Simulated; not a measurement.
Input (B3LYP-D3(BJ)/def2-TZVP):

Input:
```yaml
crystal:
  periodic: [false, false, false]
  atoms:
    - {symbol: Br, position_ang: [0.08284379, -0.08774868, -1.52408661]}
    - {symbol: Br, position_ang: [-0.10215214, 0.05695092, 1.50837734]}
basis:
  gaussian:
    orbitals: def2-TZVP
hamiltonian:
  xc: b3lyp
  dispersion: d3bj
total_charge: -1
magnetization: {spin_polarized: true, initial_magnetization: 1}
relax: {f_tol: 0.002, max_steps: 150}
```

End of the output:

```
relax step   1: F+E_penalty+E_count = -140096.83848633 eV  Δ(F+E_penalty+E_count) = +0.000e0 eV  max|allowed force component| = 1.391e-1 eV/Å  Δτ_max = 0.0000 Å  (35 SCF iters, accepted)
these checks for a lower state are left out or cut short: starts, cluster_reference, orbital_swaps, neighbouring_geometries, increment
integrals: 0.04 GiB planned
679 factors; integrals over basis functions are off by at most 2.9e-4 eV
mean field: 0.61 GiB planned
mean field -140096.77304709 eV, -5148.4614484772 hartree, gradient 1.3e-5 eV, S^2 0.752729; 0 other end points of the search recorded, 0 dependent functions left out
the calculation of the forces begins
reference -140096.77321689 eV, -5148.4614547172 hartree; 36, 35 occupied and 60, 61 virtual orbitals, 679 factors
relax step   2: F+E_penalty+E_count = -140096.84095273 eV  Δ(F+E_penalty+E_count) = -2.466e-3 eV  max|allowed force component| = 1.013e-1 eV/Å  Δτ_max = 0.0102 Å  (28 SCF iters, accepted)
these checks for a lower state are left out or cut short: starts, cluster_reference, orbital_swaps, neighbouring_geometries, increment
integrals: 0.04 GiB planned
679 factors; integrals over basis functions are off by at most 3.1e-4 eV
mean field: 0.61 GiB planned
mean field evaluation 32: about -140096.7744 eV, gradient 9.2e-6 eV
mean field -140096.77439837 eV, -5148.4614981359 hartree, gradient 9.9e-6 eV, S^2 0.752666; 0 other end points of the search recorded, 0 dependent functions left out
the calculation of the forces begins
reference -140096.77456686 eV, -5148.4615043276 hartree; 36, 35 occupied and 60, 61 virtual orbitals, 679 factors
relax step   3: F+E_penalty+E_count = -140096.84336190 eV  Δ(F+E_penalty+E_count) = -2.409e-3 eV  max|allowed force component| = 1.804e-2 eV/Å  Δτ_max = 0.0273 Å  (34 SCF iters, accepted)
these checks for a lower state are left out or cut short: starts, cluster_reference, orbital_swaps, neighbouring_geometries, increment
integrals: 0.04 GiB planned
679 factors; integrals over basis functions are off by at most 3.1e-4 eV
mean field: 0.61 GiB planned
mean field -140096.77462439 eV, -5148.4615064419 hartree, gradient 1.4e-5 eV, S^2 0.752676; 0 other end points of the search recorded, 0 dependent functions left out
the calculation of the forces begins
reference -140096.77479308 eV, -5148.4615126411 hartree; 36, 35 occupied and 60, 61 virtual orbitals, 679 factors
relax step   4: F+E_penalty+E_count = -140096.84342806 eV  Δ(F+E_penalty+E_count) = -6.616e-5 eV  max|allowed force component| = 2.575e-3 eV/Å  Δτ_max = 0.0043 Å  (27 SCF iters, accepted)
these checks for a lower state are left out or cut short: starts, cluster_reference, orbital_swaps, neighbouring_geometries, increment
integrals: 0.04 GiB planned
679 factors; integrals over basis functions are off by at most 3.1e-4 eV
mean field: 0.61 GiB planned
mean field -140096.77460570 eV, -5148.4615057548 hartree, gradient 2.2e-5 eV, S^2 0.752675; 0 other end points of the search recorded, 0 dependent functions left out
the calculation of the forces begins
reference -140096.77477436 eV, -5148.4615119531 hartree; 36, 35 occupied and 60, 61 virtual orbitals, 679 factors
relax step   5: F+E_penalty+E_count = -140096.84342947 eV  Δ(F+E_penalty+E_count) = -1.409e-6 eV  max|allowed force component| = 3.850e-5 eV/Å  Δτ_max = 0.0005 Å  (23 SCF iters, accepted)
integrals: 0.04 GiB planned
679 factors; integrals over basis functions are off by at most 3.1e-4 eV
mean field: 0.61 GiB planned
mean field evaluation 64: about -140096.6656 eV, gradient 1.6e0 eV
mean field -140096.77460570 eV, -5148.4615057548 hartree, gradient 2.2e-5 eV, S^2 0.752675; 2 other end points of the search recorded, 0 dependent functions left out
the calculation of the forces begins
reference -140096.77477436 eV, -5148.4615119531 hartree; 36, 35 occupied and 60, 61 virtual orbitals, 679 factors
Total energy: -140096.84359813 eV, -5148.4640411802 hartree
Atom 0 at     0.080789    -0.086141    -1.490400 Å, force    -0.000002     0.000002     0.000039 eV/Å
Atom 1 at    -0.100097     0.055344     1.474691 Å, force     0.000002    -0.000002    -0.000039 eV/Å
Dipole moment:    -0.000000     0.000000    -0.000000 e Å
```
